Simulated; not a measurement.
Species: Ts XXII. Configuration: [Hg] 5f14 6p(1/2: 1, 3/2: 1) (not the ground configuration). Calculated with a radial shooting solver on a logarithmic mesh with Libxc functionals: Dirac Kohn-Sham, PBE, spin-unpolarised, spherical densities, finite nucleus; Fermi nuclear charge, rms radius 6.13 fm (estimated from 0.836 A^(1/3) + 0.57 fm).

Normalised radial functions P(r) = r R(r) (large component), r in bohr:

| r | 5d3/2 | 6s1/2 |
|---|---|---|
| 0.001151 | 0.0005 | 0.2082 |
| 0.001745 | 0.0012 | 0.2320 |
| 0.002666 | 0.0028 | 0.2392 |
| 0.004042 | 0.0069 | 0.2131 |
| 0.006176 | 0.0172 | 0.1313 |
| 0.009362 | 0.0423 | -0.0162 |
| 0.01431 | 0.1031 | -0.2086 |
| 0.02169 | 0.2301 | -0.3285 |
| 0.03314 | 0.4539 | -0.1913 |
| 0.05023 | 0.6883 | 0.2299 |
| 0.07676 | 0.6077 | 0.4397 |
| 0.1164 | -0.1476 | -0.1592 |
| 0.1778 | -0.9687 | -0.5857 |
| 0.2695 | -0.2447 | 0.4543 |
| 0.4118 | 1.4015 | 0.5759 |
| 0.6243 | 1.3790 | -1.0973 |
| 0.954 | 0.3888 | -1.1446 |
| 1.446 | 0.0283 | -0.2329 |
| 2.21 | 0.0003 | -0.0069 |

5d3/2: eigenvalue -801.01 eV, 2 radial nodes at r = 0.109, 0.286 bohr, <r> = 0.524 bohr, 90 % of the charge inside 0.751 bohr. 6s1/2: eigenvalue -595.08 eV, 5 radial nodes at r = 0.00901, 0.0408, 0.108, 0.233, 0.479 bohr, <r> = 0.785 bohr, 90 % of the charge inside 1.09 bohr.

Time and hardware: the run behind this needed 0.23 s of wall time on one thread (processor not recorded).
